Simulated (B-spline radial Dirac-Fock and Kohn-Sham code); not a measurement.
How core holes in Pu⁵⁺ decay

System: the Pu⁵⁺ ion in the configuration [Rn] 5f3.

Input of the calculation (task.json; shells as n, l, electrons):

```json
{"items": [{
  "Z": 94,
  "q": 5,
  "cfg": [[1, 0, 2], [2, 0, 2], [2, 1, 6], [3, 0, 2], [3, 1, 6], [3, 2, 10], [4, 0, 2], [4, 1, 6], [4, 2, 10], [4, 3, 14], [5, 0, 2], [5, 1, 6], [5, 2, 10], [5, 3, 3], [6, 0, 2], [6, 1, 6]],
  "A": 244,
  "rrms": 5.8948,
  "do": ["binding", "quiet", "decay"],
  "holes": ["K", "L1", "L2", "L3", "M1", "M2", "M3", "M4", "M5", "N1", "N2", "N3", "N4", "N5", "N6", "N7"]
}]}
```

Run with: `python xray_run.py task.json out`

Model: independent-particle radiative and Coulomb Auger rates from relativistic LDA hole-state orbitals, with Dirac-Fock energies. Program: an atomic code on a B-spline grid.

Partial widths are in eV. Coster-Kronig decay leaves a hole in the same principal shell; its rates are the weakest part of the model, often 1.5 to 2.5 times too large and more for N holes. Holes without an open Auger channel, or with an unreliable SCF state, are not listed.

```
      hole  radiative  Auger  Coster-Kronig  total  fluorescence yield  lifetime (fs)
    K (1s)       99.1   2.13              0    101               0.979        0.00650
   L1 (2s)       2.75   2.28           11.6   16.6               0.166         0.0397
L2 (2p1/2)       4.72   3.13           2.55   10.4               0.454         0.0633
L3 (2p3/2)       3.96   4.71              0   8.67                   ?              ?
   M1 (3s)      0.133   1.70           17.6   19.4             0.00684         0.0339
M2 (3p1/2)      0.143   1.80           13.2   15.1             0.00947         0.0436
M3 (3p3/2)      0.160   2.55           8.41   11.1              0.0144         0.0592
M4 (3d3/2)      0.207   3.47         0.0646   3.75              0.0552          0.176
M5 (3d5/2)      0.191   3.73              0   3.92              0.0488          0.168
   N1 (4s)    0.00806  0.469           10.0   10.5            0.000767         0.0627
N2 (4p1/2)    0.00983  0.510           8.55   9.07             0.00108         0.0726
N3 (4p3/2)    0.00697  0.581           7.96   8.55            0.000815         0.0770
N4 (4d3/2)    0.00461  0.691           4.97   5.67            0.000814          0.116
N5 (4d5/2)    0.00353  0.780           4.52   5.31            0.000666          0.124
N6 (4f5/2)   0.000153  0.254              0  0.254            0.000605           2.59
N7 (4f7/2)   0.000139  0.291              0  0.291            0.000477           2.26
```

Q: What are the fluorescence yield and the lifetime of the L3 (2p3/2) hole?

A: The yield is the radiative width over the total, 0.457, and the lifetime is ħ/Γ = 0.0760 fs.
